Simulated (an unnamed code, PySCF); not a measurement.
System: bifluoride, HF2 (charge -1, singlet). It need not be the lowest isomer of its formula. 
Geometry from a B3LYP-D3(BJ)/def2-TZVP (unnamed code) optimisation:
SMILES: F.[F-]
```xyz
3

F      0.0000     0.0000    -1.1497
H      0.0000     0.0000     0.0000
F      0.0000     0.0000     1.1497
```
Charge -1, spin multiplicity 1.

Total electronic energies in hartree. Valence correlation only, unless marked. Spin-orbit coupling is left out. No relativistic terms. CBS marks a two-point X^-3 extrapolation of the correlation energy; Hartree-Fock from the larger set. [CCSD(T)-MP2]/basis is that difference in the basis named.

```
level                                                                 program  energy (Eh)
-------------------------------------------------------------  --------------  -----------
HF-D3(BJ)/def2-TZVPD                                            PySCF + dftd3   -199.58976
BLYP-D4/def2-TZVPD                                            unnamed + dftd4   -200.45195
revPBE/def2-TZVPD                                                     unnamed   -200.39434
TPSS-D4/def2-TZVPD                                              PySCF + dftd4   -200.46774
PBE0-D3(BJ)/def2-TZVP                                         unnamed + dftd3   -200.25144
BHLYP-D3(BJ)/def2-TZVPD                                       unnamed + dftd3   (withheld)
TPSSh-D4/def2-TZVPD                                             PySCF + dftd4   -200.44543
B2GP-PLYP-D3(BJ)/def2-TZVPD                                   unnamed + dftd3   (withheld)
MP2/cc-pVDZ                                                           unnamed   -199.87602
CCSD/CBS(def2-TZVPPD,def2-QZVPPD)                                     unnamed    -200.2328
CCSD(T)/def2-SVP                                                      unnamed   -199.71074
CCSD(T)/def2-QZVPPD                                                   unnamed   -200.21993
CCSDT(Q)/cc-pVDZ                                                      unnamed   -199.88669
RI-MP2/CBS(aug-cc-pVTZ,aug-cc-pVQZ)+[CCSD(T)-MP2]/aug-cc-pVTZ         unnamed    -200.2588
CCSD(T)/CBS(aug-cc-pVTZ,aug-cc-pVQZ)                                  unnamed    -200.2553
```

Task: Complete the blanks.

Result: 
- BHLYP-D3(BJ)/def2-TZVPD, energy (Eh): -200.37710
- B2GP-PLYP-D3(BJ)/def2-TZVPD, energy (Eh): -200.32299
